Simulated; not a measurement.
Values are calculated unless marked as measured or tabulated.
The nobelium ion No3+, 99 electrons, occupied as [Rn] 5f13 (the NIST ground configuration). Level of theory: scalar-relativistic Kohn-Sham, exchange-only r2SCAN, spin-polarised, spherical densities, finite nucleus; open shells are filled with parallel spins first (spin-orbit coupling, left out, can overturn this in heavy ions); meta-GGA in the generalised Kohn-Sham scheme; Fermi nuclear charge, rms radius 5.9 fm (estimated from 0.836 A^(1/3) + 0.57 fm) (a radial shooting solver on a logarithmic mesh with Libxc functionals).

Unscreened Slater integrals over Kohn-Sham orbitals (hartree). They are taken over the spin-up orbitals.

integral     value
F0(5f,5f)  0.90869
F2(5f,5f)  0.45053
F4(5f,5f)  0.29455
F6(5f,5f)  0.21651
F0(5f,6p)  0.68849
F2(5f,6p)  0.29242
G2(5f,6p)  0.17814
G4(5f,6p)  0.13323
F0(5f,6s)  0.80606
G3(5f,6s)  0.23888
F0(6p,6p)  0.59959
F2(6p,6p)  0.32842
F0(6p,6s)  0.65886
G1(6p,6s)  0.40065
F0(6s,6s)  0.75024

Derived for the open shells (J is the average intra-shell exchange parameter used in DFT+U). 5f: F4/F2 = 0.654, F6/F2 = 0.481, J = (286 F2 + 195 F4 + 250 F6)/6435 = 0.03736 hartree.

Run time: the run behind this took 0.29 s on one thread (processor not recorded).
